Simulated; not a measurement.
Consider the redistribution: `C=NB(F)[SiH3]` + `C=N[SiH](C)Cl` → `C=NB(C)F` + `C=N[SiH]([SiH3])Cl`.

Program: an electronic-structure code. Geometries: PBE0-D4/def2-TZVP. ΔE: electronic, gas phase. CBS: MP2 limit from def2 TZ/QZ plus the TZ coupled-cluster correction, frozen cores. DFT in def2-TZVPP. B3LYP here is the variant with VWN-RPA as its local correlation; programs differ in this. Each species was taken in one conformer, which may not be the lowest.

| level | ΔE (kJ/mol) |
| --- | --- |
| r2SCAN | -9.7 |
| B3LYP | -10.6 |
| SCS-MP2/def2-TZVPP | -8.9 |
| SCS-MP2/def2-QZVPP | -9.0 |

(1) What does CCSD(T)/CBS give? (Best estimate.)

Largest T1 diagnostic among the species: 0.015.

## Answers

(1) The calculation gave: -10.4 kJ/mol. The listed levels differ from it by 0.7, -0.2, 1.5, 1.4 kJ/mol.

In def2-TZVPP, CCSD(T) changes the Hartree–Fock value by +4.9 kJ/mol (the triples alone add +1.1 kJ/mol) and MP2 changes it by +6.6 kJ/mol.

CCSD(T)/CBS has its own doubt, a few kJ/mol and more with outer-core shells, so smaller differences from it don't rank the levels.

Wall-clock times of runs on species here (10 to 11 atoms): PBE0-D4/def2-TZVPP single point (4 runs), 2.7 to 3.9 s each on 2 to 4 threads; PBE0-D4/def2-TZVP vibrational analysis, 2.3 min on 2 threads. They ran on various AMD EPYC and Arm Neoverse processors. The hosts were shared, and the program was a development build.
